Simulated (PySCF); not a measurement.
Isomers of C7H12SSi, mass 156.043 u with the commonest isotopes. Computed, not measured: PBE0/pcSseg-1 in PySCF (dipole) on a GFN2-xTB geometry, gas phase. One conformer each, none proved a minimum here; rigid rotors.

Problem. Order these by dipole moment, smallest first.
A. `[CH3:1][C:2]#[C:3]/[CH:4]=[CH:5]/[SiH2:6][S:7][CH2:8][CH3:9]` with C4–C5–Si6–S7 2°, C5–Si6–S7–C8 159°, Si6–S7–C8–C9 69°
B. `[CH:1]#[C:2]/[C:3]([CH2:4][CH3:5])=[C:6](/[CH3:7])[S:8][SiH3:9]` with C2–C3–C4–C5 -88°, C3–C6–S8–Si9 -82°
C. `[CH:1]#[C:2][C@:3]([CH3:4])([SiH2:5][CH3:6])[C:7]([CH3:8])=[S:9]` with C2–C3–Si5–C6 58°, C2–C3–C7–C8 24°

Solution. A (1.19 D), B (1.78 D), C (3.00 D).

Problem. Order these by rotational constant B, largest first.
A. `[CH:1]#[C:2]/[C:3]([CH2:4][CH3:5])=[C:6](/[CH3:7])[S:8][SiH3:9]` with C2–C3–C4–C5 -88°, C3–C6–S8–Si9 -82°
B. `[CH3:1][C:2]#[C:3]/[CH:4]=[CH:5]/[SiH2:6][S:7][CH2:8][CH3:9]` with C4–C5–Si6–S7 2°, C5–Si6–S7–C8 159°, Si6–S7–C8–C9 69°
C. `[CH:1]#[C:2][C@:3]([CH3:4])([SiH2:5][CH3:6])[C:7]([CH3:8])=[S:9]` with C2–C3–Si5–C6 58°, C2–C3–C7–C8 24°

Solution. C (919.7 MHz), A (808.7 MHz), B (349.8 MHz).

Problem. Order these by rotational constant C, smallest first.
A. `[CH3:1][C:2]#[C:3]/[CH:4]=[CH:5]/[SiH2:6][S:7][CH2:8][CH3:9]` with C4–C5–Si6–S7 2°, C5–Si6–S7–C8 159°, Si6–S7–C8–C9 69°
B. `[CH:1]#[C:2]/[C:3]([CH2:4][CH3:5])=[C:6](/[CH3:7])[S:8][SiH3:9]` with C2–C3–C4–C5 -88°, C3–C6–S8–Si9 -82°
C. `[CH:1]#[C:2][C@:3]([CH3:4])([SiH2:5][CH3:6])[C:7]([CH3:8])=[S:9]` with C2–C3–Si5–C6 58°, C2–C3–C7–C8 24°

Solution. A (330.6 MHz), B (642.7 MHz), C (757.2 MHz).

| SMILES | point group | Ia (u·Å²) | Ib (u·Å²) | Ic (u·Å²) | κ | μa (D) | μb (D) | μc (D) |
| --- | --- | --- | --- | --- | --- | --- | --- | --- |
| C#C[C@](C)([SiH2]C)C(C)=S | C1 | 334.28 | 549.48 | 667.43 | -0.57 | 2.81 | 0.96 | 0.46 |
| C#C/C(CC)=C(/C)S[SiH3] | C1 | 301.10 | 624.90 | 786.28 | -0.68 | 0.75 | 0.40 | 1.56 |
| CC#C/C=C/[SiH2]SCC | C1 | 114.38 | 1444.83 | 1528.70 | -0.99 | 0.52 | 0.91 | 0.56 |

Time and hardware: 3 timed runs behind this (PBE0/pcSseg-1 NMR shielding; inputs of 21 atoms) took 78 s to 1.8 min of wall time each, on one thread of Arm Neoverse N1. The hosts were shared with other jobs, which can slow a run.
